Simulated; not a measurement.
C4H10F2O2Zr, SMILES `CC[O][Zr]([F])([F])[O]CC`. Total charge 0; spin multiplicity 1. Zr: def2 effective core potential. Geometry: relaxed with PBE0-D4/def2-TZVP. It is one conformer, not always the lowest.

```xyz
19

C    -0.693    3.826    0.772
C    -1.030    2.574   -0.005
O    -0.164    1.527    0.324
Zr    0.952    0.031    0.707
F     2.757    0.445    0.200
F     0.876   -0.344    2.589
O     0.368   -1.504   -0.259
C    -0.125   -2.585   -0.996
C     0.642   -3.851   -0.690
H    -1.378    4.634    0.505
H     0.326    4.152    0.553
H    -0.775    3.646    1.846
H    -0.960    2.766   -1.083
H    -2.059    2.262    0.205
H    -1.188   -2.718   -0.761
H    -0.055   -2.346   -2.064
H     0.563   -4.102    0.370
H     0.244   -4.685   -1.273
H     1.698   -3.730   -0.939
```

(1) What is the dipole moment at B3LYP/def2-TZVPP? (Estimate.)

(2) And with PBE, r2SCAN, ωB97M-V? (An estimate is asked.)

(3) Give the Mulliken charges with B3LYP, ωB97M-V, PBE in def2-TZVPP. (Estimate.)

## Answers

(1) The program gave: 3.32 D, with components (-2.61, -0.07, -2.04) D in this frame, pointing from negative to positive charge.

(2) The calculation gave: PBE 3.21 D, r2SCAN 3.24 D, ωB97M-V 3.24 D.

(3) The calculation gave: 
```
atom  B3LYP  ωB97M-V    PBE
  C1  -0.23    -0.29  -0.24
  C2   0.04    -0.03   0.01
  O3  -0.50    -0.48  -0.42
 Zr4   1.44     1.42   1.24
  F5  -0.42    -0.41  -0.37
  F6  -0.42    -0.41  -0.37
  O7  -0.50    -0.48  -0.42
  C8   0.04    -0.03   0.01
  C9  -0.23    -0.29  -0.24
 H10   0.08     0.10   0.08
 H11   0.09     0.11   0.09
 H12   0.09     0.11   0.09
 H13   0.07     0.10   0.07
 H14   0.07     0.10   0.07
 H15   0.07     0.10   0.07
 H16   0.07     0.10   0.07
 H17   0.09     0.11   0.09
 H18   0.08     0.10   0.08
 H19   0.09     0.11   0.09
```

B3LYP here is the variant with VWN-RPA as its local correlation; programs differ in this.

Wall-clock times of runs on this molecule (19 atoms): PBE0-D4/def2-TZVPP single point, 2.4 s; B97M-V/def2-TZVPP single point, 4.5 s; wB97M-V/def2-TZVPP single point, 5 s; PBE0-D4/def2-TZVP relaxation, 54 s. They ran on one NVIDIA H100 GPU, with 4 threads of AMD EPYC 7R13. The hosts and some GPUs were shared with other jobs. The program was a development build.
